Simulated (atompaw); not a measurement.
PBE PAW (atompaw) dataset for oxygen (O), scalar-relativistic all-electron reference.

Input for atompaw 4.2.0.5:

```
O 8
GGA-PBE scalarrelativistic loggrid 1500 logderivrange -4 5 226
2 2 0 0 0 0
2 0 1.5
2 1 4.5
0 0 0
c
v
v
1
1.05 0.85 0.80 0.65
y
3.1
n
y
-0.35
n
custom polynom2 7 10 vanderbiltortho sinc
bessel
1.05
0.85
1.05
1.05
PWSCFOUT
UPFDX 0.0125d0 UPFXMIN -7.d0 UPFZMESH 8.d0
END
```

Command:

```bash
atompaw < O.input > O.log
```

The program printed (summary file):

```
[... start of the log left out ...]
   2  1      4.5000000E+00 -6.7947657E-01

 Total energy
   Total                    :     -149.45461163318603
   Valence                  :      -40.60929917322882

 PAW parameters:
       lmax =            1
         rc =    1.0533104667412487
        irc =          928
   rc_shape =   0.85197932591784320
    rc_vloc =   0.80186852290033084
    rc_core =   0.65348961875080536
   Vloc: truncated form - Vps(r)=A.sin(qr)/r for r<rc
   Projector type: improved polynomial pseudization + Vanderbilt ortho.
   Sinc^2 compensation charge shape zeroed at   8.5198E-01

 Number of basis functions     4
 No.   n  nodes  l      Energy         Cp coeff         Occ
  1    2    1    0   -0.1778299E+01  0.5184408E+02  0.1500000E+01
  2  999    2    0    0.3100000E+01  0.2886171E+01  0.0000000E+00
  3    2    0    1   -0.6794766E+00 -0.2989479E+04  0.4500000E+01
  4  999    1    1   -0.3500000E+00 -0.1710661E+04  0.0000000E+00

 Eigenvalues of overlap operator (in the basis of projectors):
    1       -9.18666336E+03
    2        2.00870110E-01
    3        1.62766789E+00
    4        2.49783926E+05

The overlap operator has at least one negative eigenvalue!
It might be not positive definite...
Program is stopping.
This probably means that your projectors are too similar
or that your PAW basis is incomplete.
Advice: try to change your input parameters (f.i. : reference energies).
```

The run stopped because the overlap operator built from these waves and projectors is not positive definite.

The run took about 1.3 s on one core of a shared server CPU.
